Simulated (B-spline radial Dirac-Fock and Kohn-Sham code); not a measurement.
# Ionisation of each subshell: Fm

System: neutral fermium, configuration [Rn] 5f11 7s2 7p1 (an excited configuration); nuclear rms radius 5.8852 fm (A = 257).

Level of theory: relaxed Dirac-Fock hole states (ΔSCF) with Breit and QED corrections and a finite nucleus; a radial finite-basis atomic code. Correlation energy is missing from these numbers. Energies are counted from the vacuum level. Subshells whose hole state is unreliable or did not converge are left out.

All terms are in eV, carry their sign (relaxation lowers the binding energy) and add up to the binding energy; ⟨r⟩ is the mean radius of the orbital in the initial state.

| subshell | −ε (Koopmans) | relaxation | Gaunt | retardation | QED | binding energy | ⟨r⟩ (bohr) |
| --- | --- | --- | --- | --- | --- | --- | --- |
| 1s | 143039.9 | -116.18 | -714.92 | 69.70 | -346.16 | 141932.4 | 0.012 |
| 2s | 27813.2 | -70.70 | -91.19 | 7.35 | -60.62 | 27598.0 | 0.049 |
| 2p1/2 | 26878.3 | -77.23 | -152.44 | 13.36 | -7.46 | 26654.5 | 0.040 |
| 2p3/2 | 21026.5 | -69.23 | -91.76 | 22.97 | -8.50 | 20879.9 | 0.051 |
| 3s | 7302.1 | -41.97 | -18.81 | 1.59 | -14.18 | 7228.7 | 0.129 |
| 3p1/2 | 6873.9 | -43.84 | -31.04 | 2.16 | -2.18 | 6799.0 | 0.121 |
| 3p3/2 | 5484.1 | -39.40 | -18.13 | 4.79 | -2.37 | 5429.0 | 0.141 |
| 3d3/2 | 4823.3 | -43.48 | -13.75 | 1.40 | 0.91 | 4768.4 | 0.121 |
| 3d5/2 | 4558.1 | -42.09 | -9.73 | 1.53 | 0.28 | 4508.1 | 0.127 |
| 4s | 2002.4 | -21.83 | -4.56 | 0.39 | -3.88 | 1972.5 | 0.279 |
| 4p1/2 | 1802.8 | -22.13 | -7.60 | 0.50 | -0.50 | 1773.0 | 0.276 |
| 4p3/2 | 1421.2 | -19.77 | -3.98 | 1.19 | -0.58 | 1398.1 | 0.314 |
| 4d3/2 | 1107.4 | -20.25 | -2.42 | 0.20 | 0.28 | 1085.3 | 0.308 |
| 4d5/2 | 1039.3 | -19.59 | -1.43 | 0.25 | 0.12 | 1018.7 | 0.318 |
| 5s | 483.4 | -10.52 | -1.07 | 0.08 | -1.02 | 470.8 | 0.571 |
| 5p1/2 | 398.9 | -10.20 | -1.75 | 0.10 | -0.10 | 387.0 | 0.589 |
| 5p3/2 | 301.0 | -8.74 | -0.80 | 0.28 | -0.11 | 291.6 | 0.667 |
| 5d3/2 | 175.2 | -7.84 | -0.32 | 0.02 | 0.09 | 167.1 | 0.731 |
| 5d5/2 | 160.2 | -7.41 | -0.11 | 0.03 | 0.06 | 152.8 | 0.758 |
| 5f | 20.72 | -4.88 | 0.17 | -0.03 | 0.05 | 16.03 | 1.070 |
| 6s | 79.24 | -3.19 | -0.18 | 0.01 | -0.20 | 75.68 | 1.259 |
| 6p1/2 | 51.12 | -2.93 | -0.27 | 0.01 | 0.00 | 47.94 | 1.384 |
| 6p3/2 | 33.99 | -2.19 | -0.09 | 0.04 | 0.00 | 31.75 | 1.646 |
| 7s | 8.05 | -0.40 | -0.01 | 0.00 | -0.02 | 7.62 | 3.634 |
| 7p | 3.82 | -0.10 | -0.01 | 0.00 | 0.00 | 3.71 | 5.657 |

For the deepest level, K (1s), the Breit terms make up -0.455 % of the binding energy, QED -0.244 % and orbital relaxation -0.082 %.

Spin-orbit splittings: 2p 5774.6 eV, 3p 1370.0 eV, 3d 260.3 eV, 4p 375.0 eV, 4d 66.60 eV, 5p 95.36 eV, 5d 14.35 eV.

Values without a named source are computed, but for edge energies of neutral atoms, which are taken from tables.
